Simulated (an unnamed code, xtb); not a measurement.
One start, two levels: TaO2(OH), start shape: pyramidal, angles summing to 284°.

```xyz
5

Ta    -0.0820     0.8612     0.7798
O     -0.5122     1.4320    -1.1552
O     -1.8123    -0.2374     1.0135
O      1.1924    -0.9395     0.1577
H      1.2143    -1.1163    -0.7958
```
Charge 0, spin multiplicity 1.

With GFN2-xTB as run in xtb the first stationary point (minimum) lies 44.7 kcal/mol below the start; the intended bonds are there, in a shape that is trigonal planar; point group C2v.

Problem. What does B3LYP (VWN5)-D3(BJ)/def2-TZVP with def2 ECPs, restricted as run in the unnamed code give from the same start?

Solution. The same connectivity: the first stationary point (minimum) lies 117.5 kcal/mol below the start; the intended bonds are there, in a shape that is pyramidal, angles summing to 326°; point group C1.
Bonds (Å): Ta1–O2 1.747, Ta1–O3 1.749, Ta1–O4 1.927, O4–H5 0.960; angles (°): O2–Ta1–O3 107.5, O2–Ta1–O4 109.7, O3–Ta1–O4 109.2, Ta1–O4–H5 129.9. Spin–orbit coupling is left out, which matters for heavy atoms. Bonds are judged by distance (1.2 times the sum of covalent radii, 1.32 for bridging hydrogen, 1.5 where pieces are held stiffly; atoms across a flat four-ring of two O, N, S or halogen bridges, and doubly bridged s-block atoms, are not joined).
